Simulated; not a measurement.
Program: an electronic-structure code.

Input file:

```yaml
crystal:
  periodic: [false, false, false]
  atoms:
    - { symbol: Sn, position_ang: [0.0, 0.0, 0.0] }
    - { symbol: Cl, position_ang: [0.0, 0.0, 2.76] }
    - { symbol: Cl, position_ang: [2.2726, 0.0, -0.8025] }
    - { symbol: Cl, position_ang: [-1.1351, 1.9666, -0.8025] }
    - { symbol: Cl, position_ang: [-1.1351, -1.9666, -0.8025] }
    - { symbol: Si, position_ang: [-2.6572, 0.0, 0.8829] }
    - { symbol: H, position_ang: [-3.4452, -0.9102, 0.057] }
    - { symbol: H, position_ang: [-2.7083, -0.4389, 2.2744] }
    - { symbol: H, position_ang: [-3.2055, 1.3491, 0.7783] }
    - { symbol: H, position_ang: [-1.5431, 0.0, 2.2208] }
basis:
  gaussian: { orbitals: def2-SVP }
hamiltonian:
  xc: blyp
  dispersion: d4
neb:
  order_check: false
  images: 0
  f_tol: 0.05
  max_iterations: 8
  final_atoms:
    - { symbol: Sn, position_ang: [0.0, 0.0, 0.0] }
    - { symbol: Cl, position_ang: [0.0, 0.0, 2.76] }
    - { symbol: Cl, position_ang: [2.2726, 0.0, -0.8025] }
    - { symbol: Cl, position_ang: [-1.1351, 1.9666, -0.8025] }
    - { symbol: Cl, position_ang: [-1.1351, -1.9666, -0.8025] }
    - { symbol: Si, position_ang: [-2.6572, 0.0, 0.8829] }
    - { symbol: H, position_ang: [-3.4452, -0.9102, 0.057] }
    - { symbol: H, position_ang: [-2.7083, -0.4389, 2.2744] }
    - { symbol: H, position_ang: [-3.2055, 1.3491, 0.7783] }
    - { symbol: H, position_ang: [-1.5431, 0.0, 2.2208] }
  initial_path:
    images:
      - { positions_ang: [[0.0, 0.0, 0.0], [0.0, 0.0, 2.76], [2.2726, 0.0, -0.8025], [-1.1351, 1.9666, -0.8025], [-1.1351, -1.9666, -0.8025], [-2.6572, 0.0, 0.8829], [-3.4452, -0.9102, 0.057], [-2.7083, -0.4389, 2.2744], [-3.2055, 1.3491, 0.7783], [-1.5431, 0.0, 2.2208]] }
      - { positions_ang: [[0.0, 0.0, 0.0], [0.0, 0.0, 2.76], [2.2726, 0.0, -0.8025], [-1.1351, 1.9666, -0.8025], [-1.1351, -1.9666, -0.8025], [-2.6572, 0.0, 0.8829], [-3.4452, -0.9102, 0.057], [-2.7083, -0.4389, 2.2744], [-3.2055, 1.3491, 0.7783], [-1.5431, 0.0, 2.2208]] }
      - { positions_ang: [[0.0, 0.0, 0.0], [0.0, 0.0, 2.76], [2.2726, 0.0, -0.8025], [-1.1351, 1.9666, -0.8025], [-1.1351, -1.9666, -0.8025], [-2.6572, 0.0, 0.8829], [-3.4452, -0.9102, 0.057], [-2.7083, -0.4389, 2.2744], [-3.2055, 1.3491, 0.7783], [-1.5431, 0.0, 2.2208]] }
      - { positions_ang: [[0.0, 0.0, 0.0], [0.0, 0.0, 2.76], [2.2726, 0.0, -0.8025], [-1.1351, 1.9666, -0.8025], [-1.1351, -1.9666, -0.8025], [-2.6572, 0.0, 0.8829], [-3.4452, -0.9102, 0.057], [-2.7083, -0.4389, 2.2744], [-3.2055, 1.3491, 0.7783], [-1.5431, 0.0, 2.2208]] }
      - { positions_ang: [[0.0, 0.0, 0.0], [0.0, 0.0, 2.76], [2.2726, 0.0, -0.8025], [-1.1351, 1.9666, -0.8025], [-1.1351, -1.9666, -0.8025], [-2.6572, 0.0, 0.8829], [-3.4452, -0.9102, 0.057], [-2.7083, -0.4389, 2.2744], [-3.2055, 1.3491, 0.7783], [-1.5431, 0.0, 2.2208]] }
      - { positions_ang: [[0.0, 0.0, 0.0], [0.0, 0.0, 2.76], [2.2726, 0.0, -0.8025], [-1.1351, 1.9666, -0.8025], [-1.1351, -1.9666, -0.8025], [-2.6572, 0.0, 0.8829], [-3.4452, -0.9102, 0.057], [-2.7083, -0.4389, 2.2744], [-3.2055, 1.3491, 0.7783], [-1.5431, 0.0, 2.2208]] }
      - { positions_ang: [[0.0, 0.0, 0.0], [0.0, 0.0, 2.76], [2.2726, 0.0, -0.8025], [-1.1351, 1.9666, -0.8025], [-1.1351, -1.9666, -0.8025], [-2.6572, 0.0, 0.8829], [-3.4452, -0.9102, 0.057], [-2.7083, -0.4389, 2.2744], [-3.2055, 1.3491, 0.7783], [-1.5431, 0.0, 2.2208]] }
```

Command:

```bash
$ dft run input.yaml --threads 4 --pin off --max-ram 5120MiB --backend cpu --events-out ev --progress --plain --runs-dir out
```

**Question.** What happens when this is run?

**Answer.** The input was rejected before any iteration.

```
Error: 3 input errors — fix all and re-run
  1. invalid value for `neb.images`: must be ≥ 1; got 0
  2. invalid value for `neb.initial_path`: its number of entries is 7 where neb.images is 0 — a listed band holds both endpoints and every movable image in path order, neb.images + 2 = 2 entries, and is never re-spaced: set neb.images to 5, or list 2 entries
  3. invalid value for `neb.final_atoms`: is identical to crystal.atoms — the two endpoints must differ for a path to exist
```

Cost: the BLYP-D4/def2-SVP path search behind this (10 atoms in its input) lasted 0.02 s of wall time on 4 threads of Arm Neoverse V2. The host was shared, so the time is rough. The program was a development build.
